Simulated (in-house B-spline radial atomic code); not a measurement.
# TDHF excitations of Th⁴⁺

Method: TDHF. Computed with an all-electron radial atomic-structure program (B-spline basis): linear response of the closed shell [Xe] 4f14 5d10 6s2 6p6 with bare exchange (time-dependent Hartree-Fock); scalar-relativistic (spin-free one-electron X2C), finite nucleus, no spin-orbit coupling, no double excitations, S, P, D and F terms only; shells from n = 4 respond. Only terms of natural parity with L up to 3 were computed.

Spin-orbit coupling is strong here, so these LS terms don't match observed levels.

Command:
```bash
python run_td.py task.json out
```
Settings (radii: box in bohr, nucleus in fm):
```
Z                        90
electrons                86
configuration            [Xe] 4f14 5d10 6s2 6p6
hamiltonian              x2c
method                   hf
box_radius               19.1
rms_radius               5.7848
intervals                70
```

Run time, properties included: 2.8 s on 1 thread of Intel(R) Xeon(R) 6975P-C (Granite Rapids) (shared host).

The lowest states, in the order of their Tamm-Dancoff energies; the method's threshold (minus the highest occupied level) is 60.79 eV. Labels give the largest channel, * marks a mixed state, and oscillator strengths are full-response dipole values. Energies in eV:

| state | full response | Tamm-Dancoff | oscillator strength |
| --- | --- | --- | --- |
| 6p → 5f 3D | 19.516 | 19.591 | - |
| 6p → 6d 3P | 22.356 | 22.450 | - |
| 6p → 6d 3F | 22.867 | 23.116 | - |
| 6p → 5f 1D | 23.123 | 23.408 | - |
| 6p → 6d 1F | 24.756 | 24.817 | - |
| 6p → 7s 3P | 27.101 | 27.121 | - |
| 6p → 7s 1P | 27.581 | 27.645 | 0.0285 |
| 6p → 6d 1P | ? | ? | ? |
| 6p → 7p 3S | 32.39 | 32.43 | - |
| 6p → 7p 3D | ? | ? | - |
| 6p → 7p 1D | 33.89 | 33.90 | - |
| 6p → 7p 1S | 34.94 | 35.09 | - |
| 6p → 7d 3P | 40.94 | 40.95 | - |
| 6p → 7d 3F | 41.13 | 41.16 | - |
| 6p → 6f 3D | 41.39 | 41.39 | - |
| 6p → 7d 1F | 41.50 | 41.51 | - |

(1) Where does 6p → 7p 3D lie?

(2) Where does 6p → 6d 1P lie?

(3) How large is the singlet-triplet splitting of 6p → 5f (D terms) in Tamm-Dancoff?

(4) What polarisabilities and dispersion coefficient does the method give?

Results:

(1) At 33.51 eV in full response, 33.53 eV in Tamm-Dancoff.

(2) At 28.591 eV in full response, 29.317 eV in Tamm-Dancoff, oscillator strength 6.87.

(3) 3.82 eV, from the unrounded values.

(4) Dipole 7.558 bohr³, quadrupole 27.66 bohr⁵, C6 53.99 hartree·bohr⁶ for two such species.
